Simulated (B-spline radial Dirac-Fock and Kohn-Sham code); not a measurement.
**X-ray scattering factor of Pu¹²⁺**

System: Pu¹²⁺ in the configuration 1s2 2s2 2p6 3s2 3p6 3d10 4s2 4p6 4d10 4f14 5s2 5p6 5d10 6s2 6p2.

The computed values come from a radial atomic solver: Dirac-Fock orbitals of the configuration average with a finite nucleus. f₀ is the Fourier transform of the spherical electron density, S the Waller-Hartree incoherent function, and s = sin θ/λ. The electron scattering factor follows from the Mott-Bethe formula f_e = 0.023934 Å⁻¹·(Z − f₀)/s².

```
s (Å⁻¹)      f₀       S  f_e (Å)
      0  82.000   0.000        –
   0.05  81.557   0.428  119.121
    0.1  80.269   1.630   32.864
   0.15  78.245   3.393   16.759
    0.2  75.646   5.462   10.982
   0.25  72.654   7.622    8.174
    0.3  69.445   9.741    6.530
   0.35  66.171  11.765    5.437
    0.4  62.944  13.691    4.646
   0.45  59.840  15.538    4.037
    0.5  56.902  17.325    3.552
    0.6  51.576  20.765    2.820
    0.7  46.957  24.043    2.298
    0.8  42.956  27.150    1.909
    0.9  39.475  30.071    1.611
      1  36.425  32.784    1.378
    1.1  33.722  35.260    1.192
    1.2  31.295  37.487    1.042
    1.4  27.072  41.292    0.817
    1.6  23.531  44.514    0.659
    1.8  20.621  47.402    0.542
      2  18.323  50.063    0.453
    2.5  14.692  55.927    0.304
      3  12.602  60.640    0.216
    3.5  10.856  64.178    0.162
      4   9.205  66.815    0.127
      5   6.658  70.543    0.084
      6   5.299  73.132    0.059
```

f₀ starts at the number of electrons, 82, and has fallen to half at s ≈ 0.86 Å⁻¹. The sum of ⟨r²⟩ over the electrons is 24.21 bohr². For an ion f_e diverges as s goes to zero, because of the net charge.
